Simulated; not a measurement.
All-electron atom: N+ in [He] 2s2 2p2. Calculated with a radial shooting solver on a logarithmic mesh with Libxc functionals: non-relativistic Kohn-Sham, r2SCAN, spin-polarised, spherical densities, point nucleus; open shells are filled with parallel spins first; meta-GGA in the generalised Kohn-Sham scheme.

Radial electron density D(r) = 4 pi r^2 rho(r):

```
   r/bohr * D(r) (the largest magnitude, 7.42, reaches the edge; | marks zero)
 0.008852 |*
 0.009822 | *
   0.0109 | *
  0.01209 | *
  0.01342 |  *
  0.01489 |  *
  0.01652 |   *
  0.01833 |    *
  0.02034 |     *
  0.02257 |      *
  0.02504 |        *
  0.02779 |         *
  0.03083 |           *
  0.03421 |             *
  0.03766 |               *
  0.04179 |                  *
  0.04637 |                     *
  0.05145 |                        *
  0.05709 |                           *
  0.06335 |                               *
  0.07029 |                                   *
  0.07799 |                                       *
  0.08654 |                                           *
  0.09603 |                                              *
   0.1066 |                                                 *
   0.1182 |                                                    *
   0.1312 |                                                     *
   0.1456 |                                                      *
   0.1615 |                                                      *
   0.1792 |                                                    *
   0.1989 |                                                 *
   0.2207 |                                             *
   0.2448 |                                         *
   0.2717 |                                   *
   0.3015 |                              *
   0.3345 |                         *
   0.3712 |                     *
   0.4118 |                 *
    0.457 |                *
   0.5071 |               *
   0.5626 |               *
   0.6243 |                 *
   0.6927 |                   *
   0.7686 |                     *
   0.8529 |                      *
   0.9464 |                       *
    1.042 |                      *
    1.156 |                     *
    1.283 |                   *
    1.423 |                *
    1.579 |            *
    1.752 |         *
    1.944 |      *
    2.157 |    *
    2.394 |  *
    2.656 | *
    2.947 |*
     3.27 *
    3.629 *
    4.026 *
    4.468 *
    4.957 *
```

D(r) has 2 maxima, at r = 0.148, 0.954 bohr, and minima at 0.507 bohr, inside which lie 2.16 electrons.

Run time: the run behind this needed 0.07 s of wall time on one thread (processor not recorded).
